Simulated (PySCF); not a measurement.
Work out the structure from these simulated measurements.

Elements present: C, F, H and N. Monoisotopic mass: 136.0437 u.

- 1H NMR: chemical shifts (computed TMS as zero) by class: 7.42 (1 H), 7.13 (1 H), 5.51 (1 H), 3.31 (2 H) ppm [GIAO PBE0/pcSseg-1]
- Rotational structure: rotational constants A, B, C: 2.212, 0.630, 0.570 GHz [GFN2-xTB]
- Dipole: 4.67 D [PBE0/pcSseg-1]
- NMR, other nuclei: isotropic shieldings of nuclei other than C and H, by class: -64 (1 N), -55 (1 N), 281 (1 F) ppm [GIAO PBE0/pcSseg-1]
- 13C NMR: chemical shifts (computed TMS as zero) by class: 175.2 (1 C), 163.6 (1 C), 118.2 (1 C), 116.9 (1 C), 110.5 (1 C), 93.1 (1 C), 34.6 (1 C) ppm [GIAO PBE0/pcSseg-1]

The electronic properties come from PySCF, for the isolated species, density fitting. Levels stand in brackets. The structure is a single GFN2-xTB conformer in the gas phase; no vibrational or solvent corrections. NMR classes are plain means over equivalent atoms (diastereotopic ones count apart unless rotation or inversion swaps them), as if these changed places fast.

Question: Which formula fits the mass and the elements?

Answer: C7H5FN2 (calculated 136.0437). No other formula that holds each of these elements comes within 0.0003 u with a fitting electron parity and a possible valence count.

Question: Give a SMILES that accounts for the data.

Answer: Numbering: `[N:1]#[C:2][C:3]([C:4]#[N:5])=[CH:6][CH2:7]/[CH:8]=[CH:9]/[F:10]`. Its formula, C7H5FN2, gives 6 degrees of unsaturation: 0 rings and 6 π bonds in the structure found. 7 carbons fall into 7 classes; from least to most shielded: alkene CH carbon [C6] (175.2 ppm), vinylic C–F carbon [C9] (163.6 ppm), nitrile carbon [C2] (118.2 ppm), nitrile carbon [C4] (116.9 ppm), alkene CH carbon [C8] (110.5 ppm), fully substituted alkene carbon [C3] (93.1 ppm), allylic carbon [C7] (34.6 ppm). Hydrogen classes from least to most shielded: 1 H on an alkene CH carbon, C6 (7.42 ppm), 1 H on a vinylic C–F carbon, C9 (7.13 ppm), 1 H on an alkene CH carbon, C8 (5.51 ppm), 2 H on an allylic carbon, C7 (3.31 ppm). The other shieldings belong to: -64 ppm, nitrile nitrogen [N5]; -55 ppm, nitrile nitrogen [N1]; 281 ppm, vinyl fluorine [F10]. The optimised geometry has point group C1 and is an asymmetric top. Structure: `N#CC(C#N)=CC/C=C/F`. Computed isomers that give other values at the same levels: `C#Cc1nnc(C)cc1F` (13C chemical shifts (computed TMS as zero) by class: 175.6 (1 C), 162.6 (1 C), 140.3 (1 C), 115.6 (1 C), 98.2 (1 C), 80.6 (1 C), 25.1 (1 C) ppm); `Cc1ncc(C#N)cc1F` (rotational constant A: 3.065 GHz; this holds for the one conformer computed); `C#Cc1ncc(C)c(F)n1` (13C chemical shifts (computed TMS as zero) by class: 178.1 (1 C), 166.0 (1 C), 154.7 (1 C), 122.7 (1 C), 86.6 (1 C), 86.4 (1 C), 14.3 (1 C) ppm). The assignments are read from this structure; whether some other isomer fits the data as well wasn't checked.

Conformer computed: `[N:1]#[C:2][C:3]([C:4]#[N:5])=[CH:6][CH2:7]/[CH:8]=[CH:9]/[F:10]`: C3–C6–C7–C8 111°, C6–C7–C8–C9 -112°.

Time and hardware: 4 timed runs behind this (inputs of 15 atoms) needed 29 s to 2.9 min of wall time each, on one thread of Arm Neoverse V1 (where recorded). Some hosts were shared with other jobs.
